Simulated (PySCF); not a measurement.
Intended: Cl3Ti, doublet, at a GFN2-xTB geometry (such geometries of metal compounds can be far from the true shape), HF/6-31G, IEF-PCM(water) (PySCF).

Input for PySCF:
```python
from pyscf import gto, scf, solvent

mol = gto.Mole()
mol.atom = '''
    Ti   -0.073982   -0.256954   -0.181981
    Cl    2.028712   -0.137516   -0.382595
    Cl   -0.770266   -0.829270    1.732040
    Cl   -1.162704    1.299315   -1.113940
'''
mol.basis = '6-31g'
mol.charge = 0
mol.spin = 1
mol.verbose = 4
mol.build()

mf = scf.UHF(mol)
mf = mf.PCM()
mf.with_solvent.method = 'IEF-PCM'
mf.with_solvent.eps = 1.78
mf.kernel()
```

Output, abridged:

```
PySCF version 2.14.0

[INPUT] verbose = 4
[INPUT] num. atoms = 4
[INPUT] num. electrons = 73
[INPUT] charge = 0
[INPUT] spin (= nelec alpha-beta = 2S) = 1
[INPUT] symmetry False subgroup None
[INPUT] Mole.unit = angstrom
[INPUT] Symbol           X                Y                Z      unit          X                Y                Z       unit  Magmom
[INPUT]  1 Ti    -0.073982000000  -0.256954000000  -0.181981000000 AA   -0.139805718148  -0.485572686611  -0.343894249874 Bohr   0.0
[INPUT]  2 Cl     2.028712000000  -0.137516000000  -0.382595000000 AA    3.833710065619  -0.259867577746  -0.722999766628 Bohr   0.0
[INPUT]  3 Cl    -0.770266000000  -0.829270000000   1.732040000000 AA   -1.455591783064  -1.567093183318   3.273081236792 Bohr   0.0
[INPUT]  4 Cl    -1.162704000000   1.299315000000  -1.113940000000 AA   -2.197192123936   2.455349499539  -2.105041519198 Bohr   0.0

nuclear repulsion = 408.96014567143
number of shells = 32
number of NR pGTOs = 228
number of NR cGTOs = 66
basis = 6-31g
ecp = {}

******** <class 'pyscf.solvent._attach_solvent.PCMUHF'> ********
method = PCMUHF
initial guess = minao
damping factor = 0
level_shift factor = 0
DIIS = <class 'pyscf.scf.diis.CDIIS'>
diis_start_cycle = 1
diis_space = 8
diis_damp = 0
SCF conv_tol = 1e-09
SCF conv_tol_grad = None
SCF max_cycles = 50
direct_scf = True
direct_scf_tol = 1e-13
number electrons alpha = 37  beta = 36
******** <class 'pyscf.solvent.pcm.PCM'> (In testing) ********

WARN: PCM is an experimental feature. It is still in testing.
Features and APIs may be changed in the future.

lebedev_order = 29 (302 grids per sphere)
eps = 1.78
frozen = False
Set gradient conv threshold to 3.16228e-05
PCM E_diel = -0.000414226673680836
Solvent Energy = -0.000414226673680836
init E= -2226.99185561906

PCM E_diel = -0.0138179196290564
Solvent Energy = -0.0138179196290564
cycle= 1 E= -2226.51404568766  delta_E= 0.478  |g|= 0.558  |ddm|= 1.83
PCM E_diel = -0.00649193403781681
Solvent Energy = -0.00649193403781681
cycle= 2 E= -2225.62651964723  delta_E= 0.888  |g|= 1.71  |ddm|= 2.32
PCM E_diel = -0.00140432988000775
Solvent Energy = -0.00140432988000775
cycle= 3 E= -2226.87919120226  delta_E= -1.25  |g|= 0.234  |ddm|= 0.982
PCM E_diel = -0.00426012050262982
Solvent Energy = -0.00426012050262982
cycle= 4 E= -2226.93493341393  delta_E= -0.0557  |g|= 0.0662  |ddm|= 0.377
PCM E_diel = -0.0059407207497974
Solvent Energy = -0.0059407207497974
cycle= 5 E= -2226.94729834017  delta_E= -0.0124  |g|= 0.028  |ddm|= 0.253
PCM E_diel = -0.00614567034892537
Solvent Energy = -0.00614567034892537
cycle= 6 E= -2226.94895756624  delta_E= -0.00166  |g|= 0.00975  |ddm|= 0.0974
PCM E_diel = -0.00630989384935188
Solvent Energy = -0.00630989384935188
cycle= 7 E= -2226.94917225687  delta_E= -0.000215  |g|= 0.00324  |ddm|= 0.0422
PCM E_diel = -0.00639708697024128
Solvent Energy = -0.00639708697024128
cycle= 8 E= -2226.94918708032  delta_E= -1.48e-05  |g|= 0.000586  |ddm|= 0.0112
PCM E_diel = -0.00638411518030392
Solvent Energy = -0.00638411518030392
cycle= 9 E= -2226.94918777998  delta_E= -7e-07  |g|= 0.000194  |ddm|= 0.00236
PCM E_diel = -0.00638893421537968
Solvent Energy = -0.00638893421537968
cycle= 10 E= -2226.94918788047  delta_E= -1e-07  |g|= 8.66e-05  |ddm|= 0.00103
PCM E_diel = -0.00638645874751554
Solvent Energy = -0.00638645874751554
cycle= 11 E= -2226.94918789491  delta_E= -1.44e-08  |g|= 2.72e-05  |ddm|= 0.000347
PCM E_diel = -0.00638676541862363
Solvent Energy = -0.00638676541862363
cycle= 12 E= -2226.9491878965  delta_E= -1.59e-09  |g|= 9.08e-06  |ddm|= 8.44e-05
PCM E_diel = -0.00638684140556833
Solvent Energy = -0.00638684140556833
cycle= 13 E= -2226.94918789672  delta_E= -2.26e-10  |g|= 3.24e-06  |ddm|= 3.41e-05
PCM E_diel = -0.00638684388737586
Solvent Energy = -0.00638684388737586
Extra cycle  E= -2226.94918789675  delta_E= -2.77e-11  |g|= 2.06e-06  |ddm|= 6.52e-06
converged SCF energy = -2226.94918789675  <S^2> = 0.75608214  2S+1 = 2.0060729
```

Problem. Find the mistake and give the fix.

Solution. The optical dielectric constant of water was typed for the static one. The run ends without an error, but with the wrong result: -2226.94919 Eh against -2226.96260 Eh for the correct input (8.42 kcal/mol). Mend: 78.3553.
```diff
 mf.with_solvent.method = 'IEF-PCM'
-mf.with_solvent.eps = 1.78
+mf.with_solvent.eps = 78.3553
 mf.kernel()
```
